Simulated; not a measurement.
Values are calculated unless marked as measured or tabulated.
Species: the platinum ion Pt4+. Configuration: [Xe] 4f14 5d5 6d1 (not the ground configuration). Code: a radial shooting solver on a logarithmic mesh with Libxc functionals. Model: Dirac Kohn-Sham, PBE, spin-unpolarised, spherical densities, finite nucleus; open shells fill j = l - 1/2 first; Fermi nuclear charge, rms radius 5.427 fm.

X-ray form factor f0, the Fourier transform of the density (f0(0) = 74):

| sin(theta)/lambda (1/angstrom) | f0 (electrons) |
|---|---|
| 0.05 | 73.234 |
| 0.1 | 71.218 |
| 0.15 | 68.488 |
| 0.2 | 65.397 |
| 0.25 | 62.103 |
| 0.3 | 58.720 |
| 0.4 | 52.178 |
| 0.5 | 46.442 |
| 0.6 | 41.598 |
| 0.8 | 33.882 |
| 1 | 27.906 |
| 1.25 | 22.356 |
| 1.5 | 18.655 |
| 2 | 14.597 |

Time and hardware: the run behind this took 0.2 s of wall time on one thread (processor not recorded).
